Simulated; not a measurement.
Energy profile

The step: CH₇GeNO ([CH3][NH][GeH2][OH]) → CH₅GeN ([CH3][N][GeH2]) + H₂O; bonds formed: O2–H5; bonds broken: Ge1–O2, N3–H5 (atoms numbered as in the saddle structure below).

```xyz
11
angstrom
Ge 0.0455 1.1242 0.5208
O 1.9713 0.3861 0.2698
N -0.2788 -0.1410 -0.6355
C -1.2497 -1.1913 -0.4377
H 1.3618 -0.1928 -0.3623
H -0.2602 1.0581 2.0360
H 0.3874 2.5584 0.0742
H 2.5894 0.9168 -0.2480
H -2.2229 -0.9495 -0.8860
H -0.9017 -2.0997 -0.9427
H -1.4420 -1.4692 0.6112
```

Electronic energies by CCSD(T) at an estimated basis limit (MP2 extrapolated from triple and quadruple zeta, plus CCSD(T) − MP2 in triple zeta), on PBE0-D4/def2-TZVP structures; CH$_{7}$GeNO, singlet; no counterpoise correction. Basis: def2-TZVPP and def2-QZVPP; cores frozen in the correlated methods. Filled d shells of the heavier atoms are correlated. The def2 sets are not built for correlating such inner shells, so the correlated values are less sure here. Extrapolation: Hartree–Fock as exp(−7.88 √X), correlation as X^−2.97.

Problem. Give the profile in kcal/mol, counted from the start structure. (To be estimated.)

Solution. Computed:
```csv
point,kcal/mol
start structure,0.00
saddle,58.40
end structure,54.23
"separated: CH$_{5}$GeN (linked as [CH3][N][GeH2]; Ge1, N3, C4, H6, H7, H9, H10, H11; singlet) + H$_{2}$O (O2, H5, H8; singlet)",58.29
```

The T1 diagnostic stays at or below 0.017. The restricted Hartree–Fock reference is unstable towards an unrestricted one at one or more of these structures.

For scale, one of the runs: CCSD(T)/def2-TZVPP, 239 basis functions, launched by `dft run in.yaml --threads 8 --pin off --events-out ev --progress --plain --max-ram 19148MiB`. Hardware: 8 CPU threads of an Arm Neoverse V1, shared host. Wall time 120 s; peak host memory 4.8 GiB.
